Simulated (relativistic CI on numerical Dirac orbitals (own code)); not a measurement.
# One change at a time: No LXXV

Base calculation: Dirac-Coulomb-Breit CI, orbitals from a KLI potential per configuration, model QED, unscaled Slater integrals.

CI space (outside the closed core [Ne]): 3s2 3p6 3d10, 3s2 3p6 3d9 4s, 3s2 3p6 3d9 4p, 3s2 3p6 3d9 4d, 3s2 3p5 3d10 4s, 3s2 3p6 3d9 4f, 3s2 3p6 3d8 4s2, 3s2 3p5 3d10 4p, 3s2 3p6 3d8 4s 4p, 3s2 3p5 3d10 4d, 3s2 3p6 3d9 5s, 3s2 3p6 3d8 4s 4d, 3s2 3p6 3d8 4p2, 3s2 3p5 3d10 4f, 3s2 3p5 3d9 4s2, 3s 3p6 3d10 4s. Levels of other configurations are missing.

Variants: (1) QED terms removed. Shifts of the energy above 3s2 3p6 3d10 1S_0, in eV, for the lowest level and the first level of each name with at least 55 % of one term (blank where a level changes its place among those of its configuration and J or its character, or is not in the variant):

| Level | Base | Δ(1) |
| --- | --- | --- |
| 3s2 3p6 3d10 1S_0 | 0.00 | 0.00 |
| 3s2 3p6 3d9 4s 3D_3 | 3345.63 | -6.01 |
| 3s2 3p6 3d9 4s 1D_2 | 3348.91 | -6.00 |
| 3s2 3p6 3d9 4s 3D_1 | 3653.06 | -6.65 |
| 3s2 3p6 3d9 4s 3D_2 | 3654.82 | -6.65 |
| 3s2 3p6 3d9 4p 3F°_2 | 3827.60 | -1.99 |
| 3s2 3p6 3d9 4p 3F°_4 | 4098.56 | -1.37 |
| 3s2 3p6 3d9 4p 1P°_1 | 4102.39 | -1.39 |
| 3s2 3p6 3d9 4p 3D°_3 | 4106.88 | -1.37 |
| 3s2 3p5 3d10 4s 3P°_2 | 4254.75 | -3.02 |
| 3s2 3p5 3d10 4s 1P°_1 | 4260.71 | -3.01 |
| 3s2 3p6 3d9 4p 3P°_0 | 4401.68 | -2.01 |
| 3s2 3p6 3d9 4d 3G_5 | 4451.99 | -0.28 |
| 3s2 3p6 3d9 4d 3D_3 | 4458.87 | -0.28 |
| 3s2 3p6 3d9 4d 3F_4 | 4461.78 | -0.28 |
| 3s2 3p6 3d9 4d 3P_0 | 4503.30 | -0.31 |
| 3s2 3p6 3d9 4d 3G_3 | 4647.45 | -0.69 |
| 3s2 3p6 3d9 4d 3F_2 | 4657.42 | -0.69 |
| 3s2 3p6 3d9 4f 3P°_0 | 4688.22 | +0.01 |
| 3s2 3p6 3d9 4f 3P°_1 | 4694.32 | 0.00 |
| 3s2 3p6 3d9 4d 1S_0 | 4704.96 | -0.62 |
| 3s2 3p6 3d9 4f 3H°_6 | 4731.95 | -0.12 |

At this charge energies of transitions that change n are usually good to better than 1 %, and those within a shell (Δn = 0) to a few per cent.

Ionisation energy from the two ground configurations alone: base 9676.31 eV. The NIST ASD value (theoretical) is 9680 eV.

LS names give the leading component of a level, which can be under half, so a name can repeat, a term be missing and a line seem to break the LS rules.

Time and hardware: of two timed runs behind this, the shorter needed 0.37 s of wall time and the longer 0.67 s, on one thread (processor not recorded).
